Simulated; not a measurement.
The numbers below are computed, except where a source is named.
Ionisation of the berkelium ion Bk+, [Rn] 5f9 7s1, to Bk2+, [Rn] 5f9, under several functionals. Non-relativistic Kohn-Sham, spin-polarised, spherical densities, point nucleus; open shells are filled with parallel spins first (spin-orbit coupling, left out, can overturn this in heavy ions); a radial shooting solver on a logarithmic mesh with Libxc functionals.

functional                                      E(Bk+) (hartree)  Exc (hartree)  IE (eV)  -e(HOMO) (eV)  <r> HOMO (bohr)  IE error (eV)
exchange-only B88                                    -29100.2104      -470.7574   10.013          7.730            4.284         -1.887
SOGGA                                                -29098.2402      -468.7858   10.245          7.985            4.218         -1.655
RPBE                                                 -29104.9903      -475.5885   10.317          7.955            4.254         -1.583
AM05                                                 -29094.0377      -464.5611   10.289          8.069            4.206         -1.611
BP86                                                 -29107.0867      -477.6949   10.417          8.226            4.185         -1.483
exchange-only LDA                                    -29083.5653      -453.9870    9.934          7.681            4.260         -1.966
TASK exchange with Perdew-Wang LDA correlation       -29102.1648      -472.8219    9.269          7.976            4.498         -2.631
LDA (Slater exchange, Perdew-Wang correlation)       -29093.8221      -464.3367   10.558          8.255            4.161         -1.342
TPSS                                                 -29103.8390      -474.4134   10.093          7.900            4.265         -1.807
LDA (Slater exchange, VWN5 correlation)              -29093.8626      -464.3776   10.561          8.258            4.160         -1.339
OLYP                                                 -29115.1917      -486.0705   10.170          7.748            4.273         -1.730

NIST Atomic Spectra Database: 11.9 eV (semi-empirical). Closest: LDA (Slater exchange, VWN5 correlation). The Delta-SCF values span 1.29 eV, the total energies 31.63 hartree. The highest occupied level is 7s. Relativity is left out here, which matters for elements this heavy. Open shells are spherical and high-spin; term and fine-structure splittings are not resolved.

Time and hardware: 22 timed runs behind this needed 0.25 to 0.32 s of wall time each (median 0.29 s), on one thread (processor not recorded).
